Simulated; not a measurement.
Reaction (ligand exchange at the Si–F bond): `F[Si](F)(Cl)Cl` + `N=C=O` → `O=C=N[Si](F)(Cl)Cl` + H–F

Program: an electronic-structure code. Geometries: PBE0-D4/def2-TZVP. ΔE: electronic, gas phase. CBS: MP2 limit from def2 TZ/QZ plus the TZ coupled-cluster correction, frozen cores. This one scheme is used for every species. DFT in def2-TZVPP. Each species was taken in one conformer, which may not be the lowest.

CCSD(T)/CBS gives +44.5 kJ/mol.

Another level gave +47.9 kJ/mol. Which?
A. BLYP-D4/def2-TZVPP
B. BLYP/def2-TZVPP
C. MP2/def2-TZVPP
D. CAM-B3LYP/def2-TZVPP

A. BLYP-D4 47.9, CAM-B3LYP 55.5, MP2/def2-TZVPP 40.2, BLYP 59.6 kJ/mol.

Largest T1 diagnostic among the species: 0.018.

Leaving LDA and LC-ωPBE aside and taking each functional with its dispersion term where it has one, the values, not all of them listed here, spread over 13.6 kJ/mol, from revPBE-D4 to B97M-V. LDA lies −3.4 kJ/mol from PBE without D4. From PBE to PBE0 (25 % exact exchange), in def2-TZVPP and without D4, ΔE moves by −4.3 kJ/mol. In def2-TZVPP, CCSD(T) changes the Hartree–Fock value by −6.0 kJ/mol (the triples alone add −1.0 kJ/mol) and MP2 changes it by −11.8 kJ/mol.

CCSD(T)/CBS has its own doubt, a few kJ/mol and more with outer-core shells, so smaller differences from it don't rank the levels.

Wall-clock times of runs on species here (2 to 7 atoms): revPBE-D4/def2-TZVPP single point (4 runs), 0.15 to 2.6 s each on 2 to 4 threads; PBE0-D4/def2-TZVP vibrational analysis (4 runs), 1.2 s to 2.6 min each on 2 to 4 threads, plus one NVIDIA H100 GPU for one of the runs. The processor was AMD EPYC 7R13 (where recorded). Some hosts and some GPUs were shared with other jobs. The program was a development build.
